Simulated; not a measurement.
Geometry (Å), basis def2-TZVP:
```xyz
2

Br     0.67114    -0.03506    -0.02227
H     -0.69289    -0.01791    -0.00534
```

Output of a run of the program:

```
WARN dft: RAYON_NUM_THREADS=1 ignored (pool sized by the plan → 1); use --threads N
Functional definition: B3LYP
integrals: 0.01 GiB planned
398 factors; integrals over basis functions are off by at most 3.1e-4 eV
mean field: 0.17 GiB planned
mean field evaluation 1: about -70059.5232 eV, gradient 2.3e1 eV
mean field evaluation 2: about -70059.5172 eV, gradient 2.7e1 eV
mean field evaluation 4: about -70061.3549 eV, gradient 3.1e-1 eV
mean field evaluation 8: about -70061.3735 eV, gradient 3.1e-3 eV
mean field -70061.37354810 eV, -2574.7079885880 hartree, gradient 2.4e-5 eV, S^2 0.751118; 0 other end points of the search recorded, 0 dependent functions left out
the calculation of the forces begins
reference -70061.37369831 eV, -2574.7079941080 hartree; 19, 18 occupied and 35, 36 virtual orbitals, 398 factors
relax step   1: F+E_penalty+E_count = -70061.39219863 eV  Δ(F+E_penalty+E_count) = +0.000e0 eV  max|allowed force component| = 7.405e0 eV/Å  Δτ_max = 0.0000 Å  (26 SCF iters, accepted)
these checks for a lower state are left out or cut short: starts, cluster_reference, orbital_swaps, neighbouring_geometries, increment
integrals: 0.01 GiB planned
398 factors; integrals over basis functions are off by at most 4.4e-4 eV
mean field: 0.17 GiB planned
mean field evaluation 16: about -70062.0902 eV, gradient 7.0e0 eV
mean field -70062.36870933 eV, -2574.7445600888 hartree, gradient 2.0e-5 eV, S^2 0.751631; 0 other end points of the search recorded, 0 dependent functions left out
the calculation of the forces begins
reference -70062.36885692 eV, -2574.7445655125 hartree; 19, 18 occupied and 35, 36 virtual orbitals, 398 factors
relax step   2: F+E_penalty+E_count = -70062.38733544 eV  Δ(F+E_penalty+E_count) = -9.951e-1 eV  max|allowed force component| = 3.749e0 eV/Å  Δτ_max = 0.0932 Å  (30 SCF iters, accepted)
these checks for a lower state are left out or cut short: starts, cluster_reference, orbital_swaps, neighbouring_geometries, increment
integrals: 0.01 GiB planned
398 factors; integrals over basis functions are off by at most 4.8e-4 eV
mean field: 0.17 GiB planned
mean field -70062.98950395 eV, -2574.7673738700 hartree, gradient 1.1e-5 eV, S^2 0.752483; 0 other end points of the search recorded, 0 dependent functions left out
the calculation of the forces begins
reference -70062.98966686 eV, -2574.7673798569 hartree; 19, 18 occupied and 35, 36 virtual orbitals, 398 factors
relax step   3: F+E_penalty+E_count = -70063.00861294 eV  Δ(F+E_penalty+E_count) = -6.213e-1 eV  max|allowed force component| = 1.559e0 eV/Å  Δτ_max = 0.1239 Å  (30 SCF iters, accepted)
these checks for a lower state are left out or cut short: starts, cluster_reference, orbital_swaps, neighbouring_geometries, increment
integrals: 0.01 GiB planned
398 factors; integrals over basis functions are off by at most 3.3e-4 eV
mean field: 0.17 GiB planned
mean field evaluation 32: about -70063.0029 eV, gradient 5.8e0 eV
mean field -70063.27941042 eV, -2574.7780277363 hartree, gradient 9.2e-6 eV, S^2 0.753584; 0 other end points of the search recorded, 0 dependent functions left out
the calculation of the forces begins
reference -70063.27958259 eV, -2574.7780340636 hartree; 19, 18 occupied and 35, 36 virtual orbitals, 398 factors
relax step   4: F+E_penalty+E_count = -70063.30613307 eV  Δ(F+E_penalty+E_count) = -2.975e-1 eV  max|allowed force component| = 1.690e-1 eV/Å  Δτ_max = 0.2000 Å  (31 SCF iters, accepted)
these checks for a lower state are left out or cut short: starts, cluster_reference, orbital_swaps, neighbouring_geometries, increment
integrals: 0.01 GiB planned
398 factors; integrals over basis functions are off by at most 4.2e-4 eV
mean field: 0.17 GiB planned
mean field -70063.26261928 eV, -2574.7774106733 hartree, gradient 6.8e-6 eV, S^2 0.753951; 0 other end points of the search recorded, 0 dependent functions left out
the calculation of the forces begins
reference -70063.26278629 eV, -2574.7774168108 hartree; 19, 18 occupied and 35, 36 virtual orbitals, 398 factors
relax step   5: F+E_penalty+E_count = -70063.28791248 eV  Δ(F+E_penalty+E_count) = +1.822e-2 eV  max|allowed force component| = 1.880e-1 eV/Å  Δτ_max = 0.1800 Å  (31 SCF iters, rejected (line search))
these checks for a lower state are left out or cut short: starts, cluster_reference, orbital_swaps, neighbouring_geometries, increment
integrals: 0.01 GiB planned
398 factors; integrals over basis functions are off by at most 3.8e-4 eV
mean field: 0.17 GiB planned
mean field -70063.28687649 eV, -2574.7783021094 hartree, gradient 1.9e-5 eV, S^2 0.753832; 0 other end points of the search recorded, 0 dependent functions left out
the calculation of the forces begins
reference -70063.28704618 eV, -2574.7783083454 hartree; 19, 18 occupied and 35, 36 virtual orbitals, 398 factors
relax step   6: F+E_penalty+E_count = -70063.31325376 eV  Δ(F+E_penalty+E_count) = -7.121e-3 eV  max|allowed force component| = 6.178e-2 eV/Å  Δτ_max = 0.0852 Å  (30 SCF iters, accepted)
these checks for a lower state are left out or cut short: starts, cluster_reference, orbital_swaps, neighbouring_geometries, increment
integrals: 0.01 GiB planned
398 factors; integrals over basis functions are off by at most 3.7e-4 eV
mean field: 0.17 GiB planned
mean field -70063.28846045 eV, -2574.7783603189 hartree, gradient 1.1e-5 eV, S^2 0.753757; 0 other end points of the search recorded, 0 dependent functions left out
the calculation of the forces begins
reference -70063.28863110 eV, -2574.7783665901 hartree; 19, 18 occupied and 35, 36 virtual orbitals, 398 factors
relax step   7: F+E_penalty+E_count = -70063.31505797 eV  Δ(F+E_penalty+E_count) = -1.804e-3 eV  max|allowed force component| = 6.685e-3 eV/Å  Δτ_max = 0.0312 Å  (32 SCF iters, accepted)
these checks for a lower state are left out or cut short: starts, cluster_reference, orbital_swaps, neighbouring_geometries, increment
integrals: 0.01 GiB planned
398 factors; integrals over basis functions are off by at most 3.7e-4 eV
mean field: 0.17 GiB planned
mean field evaluation 64: about -70063.2810 eV, gradient 8.3e-2 eV
mean field -70063.28849523 eV, -2574.7783615969 hartree, gradient 8.8e-5 eV, S^2 0.753765; 0 other end points of the search recorded, 0 dependent functions left out
the calculation of the forces begins
reference -70063.28866579 eV, -2574.7783678650 hartree; 19, 18 occupied and 35, 36 virtual orbitals, 398 factors
relax step   8: F+E_penalty+E_count = -70063.31507625 eV  Δ(F+E_penalty+E_count) = -1.828e-5 eV  max|allowed force component| = 2.234e-4 eV/Å  Δτ_max = 0.0028 Å  (21 SCF iters, accepted)
integrals: 0.01 GiB planned
398 factors; integrals over basis functions are off by at most 3.7e-4 eV
mean field: 0.17 GiB planned
mean field -70063.28849523 eV, -2574.7783615969 hartree, gradient 8.8e-5 eV, S^2 0.753765; 1 other end points of the search recorded, 0 dependent functions left out
the calculation of the forces begins
reference -70063.28866579 eV, -2574.7783678650 hartree; 19, 18 occupied and 35, 36 virtual orbitals, 398 factors
Total energy: -70063.31524681 eV, -2574.7793446996 hartree
Atom 0 at     1.144986    -0.041014    -0.028147 Å, force    -0.000223     0.000003     0.000003 eV/Å
Atom 1 at    -1.166730    -0.011952     0.000544 Å, force     0.000223    -0.000003    -0.000003 eV/Å
Dipole moment:     0.426857    -0.005366    -0.005298 e Å
```

Question: Write an input that produces this run.

Answer: One answer among several that fit: 
Input:
```yaml
crystal:
  periodic: [false, false, false]
  atoms:
    - {symbol: Br, position_ang: [0.67114332, -0.03505727, -0.02226582]}
    - {symbol: H, position_ang: [-0.69288665, -0.01790906, -0.00533716]}
basis:
  gaussian:
    orbitals: def2-TZVP
hamiltonian:
  xc: b3lyp
  dispersion: d3bj
total_charge: -1
magnetization: {spin_polarized: true, initial_magnetization: 1}
relax: {f_tol: 0.002, max_steps: 150}
```
